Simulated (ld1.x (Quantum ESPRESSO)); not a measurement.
## francium (Fr) TM semilocal: all-electron and pseudo phase curves

```
Element                 : francium
Generator               : ld1.x (Quantum ESPRESSO) 7.5
Type                    : norm-conserving Troullier–Martins (semilocal form)
Functional              : PBE
Relativity              : scalar-relativistic
Frozen core             : [Rn]
Valence charge          : 1
Reference configuration : 7s1 7p0
Partial waves           : 7s (bound): rc 4.08 bohr; 7p (bound, empty): rc 4.46 bohr; 5f channel at 0.05 Ry: rc 4.62 bohr; 6d channel at 0.2 Ry: rc 4.62 bohr
Local potential         : the d channel
Core correction         : Bessel-smoothed model core, default radius (core density twice the valence density)
```

The phase is arctan(r·u′/u) with u = r·R(r), unwrapped; energies in Ry, scanned from -2 to 5 Ry. A pole is an energy at which the radial function vanishes at the test radius. The pseudo phase is shifted by a multiple of π to meet the all-electron one at the reference energy, and phase errors are pseudo minus all-electron; the curves can meet again beyond the range given. Levels narrower than the energy grid can be missing from the lists of poles.

```tsv
channel	radius (bohr)	reference energy (Ry)	poles, all-electron	poles, pseudo	unbroken range about the reference energy with phases within 0.05 rad	phase error 1 Ry above the reference energy (rad)
s	5.03	-0.16	0.39, 2.85	0.36, 1.91, 3.82	below 0.7	-0.076
p	5.03	-0.04	-0.88, 1.01, 3.72	0.31, 1.66, 3.89	-0.7 to 0.1	-2.939
d	5.03	0.20	0.30, 2.13	0.30, 2.03, 4.71	below 0.9	-0.118
f	5.03	0.05	0.63, 1.76, 3.99	0.78, 2.65	below 0.3	+1.665
```

Phases in the p channel:

```
E (Ry)  all-electron   pseudo
 -2.00         1.421   -1.718
 -1.76         1.409   -1.728
 -1.52         1.394   -1.741
 -1.28         1.370   -1.757
 -1.04         1.310   -1.778
 -0.80        -1.734   -1.808
 -0.56        -1.827   -1.855
 -0.32        -1.922   -1.938
 -0.08        -2.144   -2.145
  0.16        -3.103   -3.480
  0.40        -4.292   -5.085
  0.64        -4.565   -7.033
  0.88        -4.673   -7.574
  1.12        -4.739   -7.720
  1.36        -4.797   -7.793
  1.60        -4.866   -7.843
  1.84        -4.985   -7.885
  2.08        -5.362   -7.931
  2.32        -6.995   -7.998
  2.56        -7.561   -8.158
  2.80        -7.701   -9.435
  3.04        -7.765  -10.722
  3.28        -7.805  -10.879
  3.52        -7.834  -10.941
  3.76        -7.858  -10.979
  4.00        -7.880  -11.009
  4.24        -7.904  -11.037
  4.48        -7.932  -11.069
  4.72        -7.971  -11.114
  4.96        -8.036  -11.199
```

Time and hardware: the calculation behind this took 0.79 s on one thread (processor not recorded).
